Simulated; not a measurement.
Isoelectronic series with 89 electrons, all held in the configuration [Rn] 6d1 7s2, which need not be the ground one along the series. Calculated with a radial shooting solver on a logarithmic mesh with Libxc functionals: scalar-relativistic Kohn-Sham, r2SCAN, spin-unpolarised, spherical densities, finite nucleus; meta-GGA in the generalised Kohn-Sham scheme; Fermi nuclear charge, rms radius of each element as measured or else 0.836 A^(1/3) + 0.57 fm. Total energies (hartree) and orbital eigenvalues (hartree):

ion   E (hartree)        6d        7s
Ac    -25694.5352  -0.07832  -0.14821
Th+   -26436.3801  -0.34562  -0.37269
Pa2+  -27192.8560  -0.67946  -0.64658
U3+   -27962.4067  -1.06584  -0.96135
Np4+  -28747.3765  -1.49831  -1.31307
Pu5+  -29545.4859  -1.97316  -1.69923
Am6+  -30358.8969  -2.48786  -2.11835
Cm7+  -31187.7758  -3.04062  -2.56936
Bk8+  -32031.2039  -3.63013  -3.05136
Cf9+  -32889.7207  -4.25531  -3.56379

6d drops below 7s between Th+ and Pa2+.

Timing: 10 timed runs behind this took 0.16 to 3.9 s of wall time each (median 0.17 s), on one thread of Intel Xeon Platinum 8488C. The hosts were shared with other jobs, which can slow a run.
